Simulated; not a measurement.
Species: Rg. Configuration: [Rn] 5f14 6d10 7s1 (a chosen configuration; the ground configuration is not known). Method: Dirac Kohn-Sham, Wu-Cohen GGA, spin-unpolarised, spherical densities, finite nucleus; Fermi nuclear charge, rms radius 6.05 fm (estimated from 0.836 A^(1/3) + 0.57 fm); computed with a radial shooting solver on a logarithmic mesh with Libxc functionals.

Spin-orbit splittings of the eigenvalues, e(l+1/2) - e(l-1/2), with zeta = 2 splitting/(2l+1) and mean radii in bohr:

shell  occ.  splitting (eV)  zeta (eV)  <r> j=l-1/2  <r> j=l+1/2
2p        6           10300       6866      0.03187      0.04508
3p        6            2484       1656       0.1003       0.1239
3d       10           429.5      171.8       0.1056       0.1120
4p        6           704.5      469.7       0.2284       0.2716
4d       10           114.9      45.98       0.2630       0.2746
4f       14           33.67      9.620       0.2540       0.2593
5p        6           200.0      133.3       0.4698       0.5552
5d       10           28.47      11.39       0.5888       0.6147
5f       14           5.826      1.665       0.7233       0.7412
6p        6           39.98      26.65        1.023        1.266
6d       10           2.726      1.091        1.760        1.941

The calculation behind this needed 0.17 s of wall time on one thread (processor not recorded).
